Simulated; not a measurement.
Results of a calculation; reference values are marked as such.
The bismuth ion Bi30+, configuration [Kr] 4d9.5 4f7 5p0.5 (fractional occupations, a model configuration).

Code: a radial shooting solver on a logarithmic mesh with Libxc functionals. Model: Dirac Kohn-Sham, BLYP, spin-unpolarised, spherical densities, finite nucleus; open shells fill j = l - 1/2 first; Fermi nuclear charge, rms radius 5.5211 fm.

Energy parts (hartree):
total: -21124.3800
kinetic: 24746.3609
electron-nucleus: -51526.0580
Hartree: 6013.9265
exchange-correlation: -358.6094

Orbitals (lengths in bohr, moments of r in powers of bohr; <r^-3> diverges for s and p1/2; r(max) is where P^2 peaks; r(90%) holds 90 % of the orbital's charge):
orbital	occ.	eigenvalue (hartree)	<r>	r(max)	<r^-3>	r(90%)	small-component weight
1s1/2	2	-3362.165	0.01580	0.009661	-	0.0290	1.00e-01
2s1/2	2	-634.5475	0.06578	0.05642	-	0.103	2.32e-02
2p1/2	2	-611.4668	0.05388	0.04118	-	0.0902	2.34e-02
2p3/2	4	-526.1926	0.06292	0.04901	24420	0.102	2.05e-02
3s1/2	2	-181.3832	0.1706	0.1586	-	0.251	7.88e-03
3p1/2	2	-170.9297	0.1611	0.1476	-	0.243	7.82e-03
3p3/2	4	-151.7254	0.1773	0.1633	5837	0.265	7.00e-03
3d3/2	4	-134.5437	0.1539	0.1267	1025	0.239	6.87e-03
3d5/2	6	-130.4677	0.1588	0.1309	832.6	0.245	6.65e-03
4s1/2	2	-67.89462	0.3647	0.3504	-	0.520	2.94e-03
4p1/2	2	-63.30556	0.3632	0.3467	-	0.524	2.86e-03
4p3/2	4	-58.08157	0.3924	0.3757	1616	0.564	2.57e-03
4d3/2	4	-50.60623	0.3873	0.3628	268.7	0.569	2.40e-03
4d5/2	5.5	-49.57040	0.3958	0.3711	214.9	0.581	2.33e-03
4f5/2	6	-40.06568	0.3762	0.3144	53.17	0.571	2.05e-03
4f7/2	1	-39.79141	0.3799	0.3178	50.68	0.576	2.02e-03
5s1/2	0	-34.18795	0.6823	0.6804	-	0.949	1.26e-03
5p1/2	0.5	-32.19087	0.6951	0.6921	-	0.973	1.21e-03
5p3/2	0	-30.39770	0.7367	0.7374	567.8	1.03	1.13e-03
5d3/2	0	-27.18114	0.7619	0.7605	93.22	1.08	1.04e-03
5d5/2	0	-26.82181	0.7733	0.7731	75.08	1.09	1.02e-03

The highest occupied level is 5p1/2 at -875.96 eV. The configuration is held as typed, so some empty levels lie below it. The density falls to 0.001 e/bohr^3 at r = 1.33 bohr. Summed over all electrons, <r^2> = 4.984 bohr^2, which gives a Langevin (diamagnetic) susceptibility term of -3.95 x 10^-6 cm^3/mol. The electron density at the nucleus is 2.967e+06 e/bohr^3.

Run time: the calculation behind this took 0.12 s of wall time on one thread (processor not recorded).
